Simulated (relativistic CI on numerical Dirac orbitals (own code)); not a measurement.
**Calculated levels, Ds⁶⁺**

Method of calculation: Dirac-Coulomb-Breit CI, KLI orbitals optimised for each configuration, model QED, unscaled Slater integrals (own radial code, finite nucleus).

Configuration list (outside the closed core [Xe] 4f14 5d10 5f14): 6s2 6p6 6d4, 6s2 6p6 6d3 7s, 6s2 6p6 6d3 6f, 6s2 6p6 6d3 7p, 6s2 6p6 6d2 7s 7p, 6s2 6p5 6d5, 6s2 6p6 6d3 6g, 6s2 6p6 6d3 7d, 6s2 6p6 6d3 8s, 6s2 6p6 6d3 8p, 6s2 6p6 6d2 6f 7s, 6s2 6p6 6d3 7f, 6s2 6p6 6d3 5g, 6s2 6p6 6d3 8d, 6s2 6p6 6d3 9s, 6s2 6p6 6d3 9p, 6s2 6p5 6d4 7s, 6s2 6p5 6d4 6g, 6s2 6p6 6d2 5g 6f, 6s 6p6 6d5, 6s2 6p6 6d2 7s2, 6s2 6p6 6d 6f 7s2, 6s2 6p6 6d 7s2 7p, 6s2 6p6 6d 6g 7s2, 6s2 6p6 6d 7s2 7d, 6s2 6p6 6d2 6f2, 6s2 6p6 6d 6f2 7s, 6s2 6p6 6d 6f3, 6s2 6p6 6d 6f2 7p, 6s2 6p6 6d 6f2 6g, 6s2 6p6 6d 6f2 7d, 6s2 6p6 6d2 7p2, 6s2 6p6 6d 7s 7p2, 6s2 6p6 6d 6f 7p2, 6s2 6p6 6d 7p3, 6s2 6p6 6d 6g 7p2, 6s2 6p6 6d 7p2 7d. Double excitations out of closed p, d and f shells are left out; levels of such configurations are missing from the list, as are those of other unlisted configurations, and high levels can miss mixing partners. These lack a partner that the ground configuration has and come out too high: 6s2 6p6 6d3 8s, 6s2 6p6 6d3 8p, 6s2 6p6 6d3 7f, 6s2 6p6 6d3 5g, 6s2 6p6 6d3 8d.

The lowest level is 6s2 6p6 6d4 3P_0, with 53 % of that term; Hund's rules for 6s2 6p6 6d4 give 5D with J = 0, of which the calculation keeps J, while another term leads.

```tsv
No.	Configuration	Term	J	E (cm⁻¹)	%	Next component (%)	Lifetime (s)
1	6s2 6p6 6d4	3P	0	0.0	53	36 5D	
2	6s2 6p6 6d4	5D	1	17408.7	67	32 3P	6.49e-03
3	6s2 6p6 6d4	5D	2	27112.9	66	10 3F	3.50e-02
4	6s2 6p6 6d4	3F	4	30511.8	32	20 5D	
5	6s2 6p6 6d4	5D	3	31687.2	48	23 3F	4.08e-01
6	6s2 6p6 6d4	5D	0	43536.9	60	22 3P	1.54e-03
7	6s2 6p6 6d4	3F	2	46900.7	35	24 5D	2.80e-03
8	6s2 6p6 6d4	3H	4	47553.6	42	41 5D	5.92e-03
9	6s2 6p6 6d4	3G	3	49393.0	48	34 5D	4.74e-03
10	6s2 6p6 6d4	3P	1	51827.3	49	22 3D	4.06e-03
11	6s2 6p6 6d4	3H	5	54563.4	69	30 3G	9.17e-03
12	6s2 6p6 6d4	3D	2	58084.0	38	34 3P	1.32e-02
13	6s2 6p6 6d4	3H	6	58331.4	58	41 1I	1.66e+00
14	6s2 6p6 6d4	3F	3	60401.8	43	33 3D	5.99e-03
15	6s2 6p6 6d4	3G	4	60829.0	60	32 1G	1.87e-02
16	6s2 6p6 6d4	3F	2	67915.6	42	23 3P	2.28e-03
17	6d3(4F) 7s	5F	1	70622.4	68	21 3D	4.59e-03
18	6s2 6p6 6d4	3F	4	70636.8	42	30 5D	2.54e-03
19	6s2 6p6 6d4	3F	3	75000.6	41	22 3G	1.54e-03
20	6d3(4F) 7s	5F	2	76068.5	41	19 6s2 6p6 6d4 3P	3.01e-03
21	6s2 6p6 6d4	3D	1	79804.9	68	13 3P	1.30e-03
22	6s2 6p6 6d4	3F	4	80374.0	41	38 1G	3.11e-03
23	6s2 6p6 6d4	3G	5	80416.5	65	29 3H	3.60e-03
24	6s2 6p6 6d4	3P	2	82404.8	37	24 6s2 6p6 6d3 7s 5F	4.95e-03
25	6s2 6p6 6d4	1I	6	83828.6	58	41 3H	3.47e-03
26	6s2 6p6 6d4	1S	0	83845.2	49	40 3P	1.76e-03
27	6s2 6p6 6d4	3F	2	86654.1	52	26 3P	1.68e-03
28	6s2 6p6 6d4	1F	3	87804.3	37	20 3D	2.42e-03
29	6d3(4F) 7s	5F	3	91092.3	67	10 6s2 6p6 6d4 3D	2.16e-03
30	6s2 6p6 6d4	3P	1	96055.4	45	25 6s2 6p6 6d3 7s 5P	2.02e-03
31	6d3(4P) 7s	5P	2	96891.5	32	20 5F	1.20e-03
32	6d3(4F) 7s	5F	4	98434.5	53	18 3G	2.07e-03
33	6s2 6p6 6d4	3F	3	100089.0	66	16 1F	2.62e-03
34	6s2 6p6 6d4	1G	4	101609.2	50	14 6s2 6p6 6d3 7s 5F	1.80e-03
35	6d3(4P) 7s	5P	1	101655.5	38	34 6s2 6p6 6d4 3P	1.16e-03
36	6s2 6p6 6d4	1D	2	101991.4	41	22 3F	1.77e-03
37	6s2 6p6 6d4	1S	0	102757.7	44	42 3P	4.07e-03
38	6d3(4F) 7s	5F	5	104301.2	41	36 3G	1.71e-03
39	6d3(4F) 7s	3F	2	108378.8	54	20 5P	6.83e-04
40	6s2 6p6 6d4	3F	4	108759.1	49	19 1G	1.08e-03
41	6d3(2G) 7s	3G	3	111767.0	53	22 3F	1.19e-03
42	6d3(2H) 7s	3H	4	113121.5	47	16 3G	1.35e-03
43	6d3(2P) 7s	1P	1	114126.5	27	25 3D	7.31e-04
44	6d3(2P) 7s	3P	0	116008.2	81	8 6s2 6p6 6d4 3P	9.27e-04
45	6d3(4P) 7s	5P	3	116149.9	72	11 3D	8.71e-04
46	6s2 6p6 6d4	1D	2	122094.6	60	12 3F	1.06e-03
47	6d3(2H) 7s	3H	5	123771.1	46	41 5F	1.04e-03
48	6d3(2G) 7s	3G	4	126051.4	30	23 1G	7.08e-04
49	6d3(4P) 7s	5P	2	129878.8	26	21 3F	6.24e-04
50	6d3(4F) 7s	3F	3	130823.2	52	19 3G	5.22e-04
51	6d3(2P) 7s	3P	1	131390.3	52	22 5P	6.35e-04
52	6d3(2F) 7s	3F	2	133818.3	39	29 3D	5.89e-04
53	6d3(2H) 7s	3H	6	135345.4	99	1 6s2 6p6 6d4 3H	1.04e-03
54	6d3(4F) 7s	3F	4	136154.4	48	32 3H	6.10e-04
55	6d3(4P) 7s	3P	0	139701.4	52	41 6s2 6p6 6d4 1S	6.10e-04
56	6d3(2F) 7s	3F	3	140001.1	53	28 3D	6.16e-04
57	6d3(2D) 7s	3D	3	142049.6	59	33 3F	6.13e-04
58	6d3(4P) 7s	3P	1	142084.6	47	38 3D	4.70e-04
59	6d3(2H) 7s	1H	5	143183.2	48	36 3H	7.14e-04
60	6d3(2D) 7s	3D	2	145079.7	26	26 3P	4.98e-04
61	6d3(2F) 7s	3F	4	146073.1	75	11 1G	6.08e-04
62	6d3(4P) 7s	3P	2	150460.2	26	22 1D	6.07e-04
63	6d3(4F) 7p	5G°	2	151118.7	39	36 3F°	9.88e-10
64	6d3(4P) 7s	3P	0	152044.2	38	30 6s2 6p6 6d4 1S	4.32e-04
65	6d3(2G) 7s	3G	5	154340.9	48	36 1H	5.48e-04
66	6d3(2F) 7s	1F	3	156152.3	62	15 3D	5.15e-04
67	6d3(2P) 7s	3P	2	157530.0	48	18 3D	4.45e-04
68	6d3(4F) 7p	3D°	1	159964.1	44	28 5F°	2.09e-10
69	6d3(2D) 7s	3D	1	160971.3	51	27 1P	4.92e-04
70	6d3(4F) 7s	3F	4	163791.7	38	34 1G	3.83e-04
```

Energies count from the lowest computed level; ° marks odd parity; lifetimes are radiative, by E1, M1, E2 decay to levels of this space only; some are left blank where a channel outside the calculation adds to the decay or the decay crosses a small, uncertain gap. Percentages are summed over parent terms; the parents shown are those of the largest component, closed shells are left out there.

The mean weight of the leading LS term, summed over parents, in these 70 levels is 50 %, and that of the leading jj configuration (from the same eigenvectors) 71 %, so jj coupling describes them better and the LS labels are nominal.

At this charge configurations can still be misplaced by up to about 7 % of their energy. Terms inside the open d or f shell come out 10 to 20 % too wide with unscaled integrals. Levels and lines within the n = 5 or 6 shells can be off by up to 10 % or somewhat more, and those that change n by about 2 %, since core polarisation is missing.

LS names give the leading component of a level, which can be under half, so a name can repeat, a term be missing and a line seem to break the LS rules.

Run time: the calculation behind this took 20 s of wall time on one thread of Arm Neoverse V1. The host was shared, so the time is rough.
